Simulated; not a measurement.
Polarisabilities and homonuclear dispersion coefficients (atomic units). Method: non-relativistic Kohn-Sham, LDA (Slater exchange, Perdew-Wang correlation), spin-polarised, spherical densities, point nucleus; open shells are filled with parallel spins first (spin-orbit coupling, left out, can overturn this in heavy ions); computed with a radial shooting solver on a logarithmic mesh with Libxc functionals. Response by self-consistent Sternheimer equations with the Hartree and adiabatic LDA kernel. For heavy and open-shell atoms this level of theory can miss by tens of per cent. "Uncoupled" leaves out the induced potential. Quadrupole and octupole values are given only where no p, d or f shell is open. The Sternheimer factor gamma scales a distant field gradient at the nucleus by 1 - gamma.

species	configuration	alpha1 (bohr^3)	alpha1, uncoupled	alpha2 (bohr^5)	alpha3 (bohr^7)	C6	C8	Sternheimer gamma	recommended alpha1
Sn+	[Kr] 4d10 5s2 5p1	27.98	48.91	-	-	217.6	-	-	-
K2+	[Ne] 3s2 3p5	4.012	6.410	-	-	13.72	-	-	-
No+	[Rn] 5f14 7s1	98.25	131.8	6419	21100	916.0	93430	332	-
Cd2+	[Kr] 4d10	5.374	8.089	20.20	97.97	27.11	416.8	-24.0	-
Pb+	[Hg] 6p1	32.19	57.93	-	-	287.2	-	-	-
Fe	[Ar] 3d6 4s2	58.50	107.1	-	-	514.9	-	-	62 +/- 4
Au	[Xe] 4f14 5d10 6s1	54.20	88.73	523.1	10610	476.6	24790	-56.7	36 +/- 3

Recommended values: Schwerdtfeger and Nagle, table of static dipole polarisabilities (2023 update), measured or computed.

Beside tabulated values, note that relativity, absent from the non-relativistic runs, is large for the heavy elements.

Timing: 7 timed runs behind this needed 0.42 to 2.1 s of wall time each (median 1.1 s), on one thread (processor not recorded).
